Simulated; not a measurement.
Reactions of AlCl$_{2}$H$_{3}$OSi (`[SiH3][O][Al]([Cl])[Cl]`).

Gas-phase electronic energies from the program, PBE0-D4/def2-TZVP geometries. CCSD(T)/CBS adds triple-zeta CCSD(T) − MP2 to the extrapolated MP2 energy (def2 sets, frozen cores). This one scheme is used for every species. Functionals use def2-TZVPP. B3LYP here is the variant with VWN-RPA as its local correlation; programs differ in this. def2 core potentials past Kr. For In, Mg, Sb, Se outer-core shells are correlated without core-valence functions, which leaves a few kJ/mol of doubt a bond. Scalar relativity is left out up to krypton. One conformer a species, not always the lowest.

```json
{"reaction": "`[SiH3][O][Al]([Cl])[Cl]` + `OC(F)[SiH3]` → `FC([SiH3])O[SiH3]` + `[OH][Al]([Cl])[Cl]`", "PBE0-D4 (eV)": "0.26", "MP2/CBS(def2) (eV)": "0.25", "B3LYP-D4 (eV)": "0.26"}
{"reaction": "`[SiH3][O][Al]([Cl])[Cl]` + `C=C1C[SiH2]1` → `C=C1C[SiH]1[SiH3]` + `[OH][Al]([Cl])[Cl]`", "PBE0-D4 (eV)": "0.81", "MP2/CBS(def2) (eV)": "1.04", "B3LYP-D4 (eV)": "1.00"}
{"reaction": "`[SiH3][O][Al]([Cl])[Cl]` + `CO[Si](C)(N)F` → `[CH3][Al]([Cl])[O][SiH3]` + `CO[Si](N)(F)Cl`", "PBE0-D4 (eV)": "0.48", "MP2/CBS(def2) (eV)": "0.51", "B3LYP-D4 (eV)": "0.49"}
{"reaction": "`[SiH3][O][Al]([Cl])[Cl]` + `O=C(O)[SeH]` → `O=C([SeH])O[SiH3]` + `[OH][Al]([Cl])[Cl]`", "PBE0-D4 (eV)": "0.29", "MP2/CBS(def2) (eV)": "0.27", "B3LYP-D4 (eV)": "0.30"}
{"reaction": "`[SiH3][O][Al]([Cl])[Cl]` + `[OH][Mg][F]` → `[F][Mg][O][SiH3]` + `[OH][Al]([Cl])[Cl]`", "PBE0-D4 (eV)": "-0.13", "MP2/CBS(def2) (eV)": "-0.14", "B3LYP-D4 (eV)": "-0.10"}
{"reaction": "`[SiH3][O][Al]([Cl])[Cl]` + `[Cl][SbH2]` → `[SiH3][SbH][Cl]` + `[OH][Al]([Cl])[Cl]`", "PBE0-D4 (eV)": "0.61", "MP2/CBS(def2) (eV)": "0.71", "B3LYP-D4 (eV)": "0.77"}
{"reaction": "`[SiH3][O][Al]([Cl])[Cl]` + `C[S][Mg][O][SiH3]` → `C[S][Al]([Cl])[Cl]` + `[SiH3][O][Mg][O][SiH3]`", "PBE0-D4 (eV)": "0.08", "MP2/CBS(def2) (eV)": "-0.01", "B3LYP-D4 (eV)": "0.12"}
{"reaction": "`[SiH3][O][Al]([Cl])[Cl]` + `CC[O][In]([F])[F]` → `CC[O][Al]([Cl])[Cl]` + `[F][In]([F])[O][SiH3]`", "PBE0-D4 (eV)": "0.13", "MP2/CBS(def2) (eV)": "0.13", "B3LYP-D4 (eV)": "0.15"}
{"reaction": "`[SiH3][O][Al]([Cl])[Cl]` + H–F → `[F][Al]([Cl])[Cl]` + `O[SiH3]`", "PBE0-D4 (eV)": "-0.18", "MP2/CBS(def2) (eV)": "-0.16", "B3LYP-D4 (eV)": "-0.18"}
{"reaction": "`[SiH3][O][Al]([Cl])[Cl]` + `N=C=O` → `O=C=[N][Al]([Cl])[Cl]` + `O[SiH3]`", "PBE0-D4 (eV)": "0.17", "MP2/CBS(def2) (eV)": "0.18", "B3LYP-D4 (eV)": "0.21"}
```

Question: Give the CCSD(T)/CBS values in the same order. (An estimate is asked.)

Answer: the program gave: 0.26, 1.00, 0.52, 0.28, -0.15, 0.73, 0.03, 0.14, -0.17, 0.20 eV.

Largest T1 diagnostic: 0.018, for `N=C=O`.

Wall times of runs on species here (2 to 14 atoms): PBE0-D4/def2-TZVPP single point (26 runs), 0.15 to 17 s each on 2 to 4 threads, plus one NVIDIA H100 GPU for one of the runs; B3LYP-D4/def2-TZVPP single point (26 runs), 0.25 to 25 s each on 2 to 4 threads, plus one NVIDIA H100 GPU for one of the runs; PBE0-D4/def2-TZVP relaxation (26 runs), 0.76 s to 2.9 min each on 2 to 4 threads, plus one NVIDIA H100 GPU for 3 of the runs; CCSD(T)/def2-TZVPP single point (26 runs), 0.25 s to 9.4 min each on 2 to 4 threads, plus one NVIDIA H100 GPU for 3 of the runs; PBE0-D4/def2-TZVP vibrational analysis (23 runs), 1.2 s to 4.3 min each on 2 to 4 threads, plus one NVIDIA H100 GPU for 2 of the runs. They ran on various AMD EPYC, Arm Neoverse and Intel Xeon processors (where recorded). Some hosts and some GPUs were shared, so the times are rough. The program was a development build.
